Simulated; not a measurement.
Gas-phase electronic energies from the program, PBE0-D4/def2-TZVP geometries. CCSD(T)/CBS adds triple-zeta CCSD(T) − MP2 to the extrapolated MP2 energy (def2 sets, frozen cores). This one scheme is used for every species. DFT in def2-TZVPP. B3LYP here is the variant with VWN-RPA as its local correlation; programs differ in this. HSE06 is defined as in plane-wave codes. One conformer a species, not always the lowest.

Consider the substitution at a C–O bond: `C#CC(=O)OC` + `OBF` → `COBF` + `C#CC(=O)O`.

(1) Is it downhill or uphill in electronic energy at CCSD(T)/CBS, and by how much? (An estimate is asked.)

(2) What do these levels give: PBE-D4, r2SCAN-D4, B3LYP-D4, r2SCANh-D4, HSE06-D4, PBE, r2SCANh, MP2/def2-SVP, SCS-MP2/def2-QZVPP, HF/CBS(def2), MP2/CBS(def2), CCSD/CBS(def2)? (An estimate is asked.)

(3) What do rigid-rotor, harmonic-oscillator terms from PBE0-D4/def2-TZVP frequencies (298.15 K, 1 bar) make of the CCSD(T)/CBS value? (Best estimate.)

Largest T1 diagnostic among the species: 0.016.

Results:

(1) The program gave: Uphill: ΔE = +0.16 eV.

(2) Computed: PBE-D4 0.13, r2SCAN-D4 0.14, B3LYP-D4 0.13, r2SCANh-D4 0.14, HSE06-D4 0.13, PBE 0.11, r2SCANh 0.14, MP2/def2-SVP 0.16, SCS-MP2/def2-QZVPP 0.16, HF/CBS(def2) 0.12, MP2/CBS(def2) 0.17, CCSD/CBS(def2) 0.15 eV.

(3) The calculation gave: ΔZPE = 0.00 eV, ΔH = +0.16 eV, ΔS = 4 J/(mol·K), ΔG = +0.15 eV.

In def2-TZVPP, CCSD(T) changes the Hartree–Fock value by +0.04 eV (the triples alone add +0.01 eV) and MP2 changes it by +0.05 eV. Leaving LDA and LC-ωPBE aside and taking each functional with its dispersion term where it has one, the values spread over 0.02 eV, from HSE06-D4 to r2SCAN-D4.

Wall times of runs on species here (5 to 10 atoms): LC-wPBE/def2-TZVPP single point, 1.2 s on 4 threads; HSE06-D4/def2-TZVPP single point (3 runs), 1.8 to 3.2 s each on 2 threads; MP2/def2-QZVPP single point (3 runs), 10 to 22 s each on 2 to 4 threads; CCSD(T)/def2-QZVPP single point, 80 s on 2 threads. The processor was Intel Xeon Platinum 8488C (where recorded). Some hosts were shared, and the program was a development build.
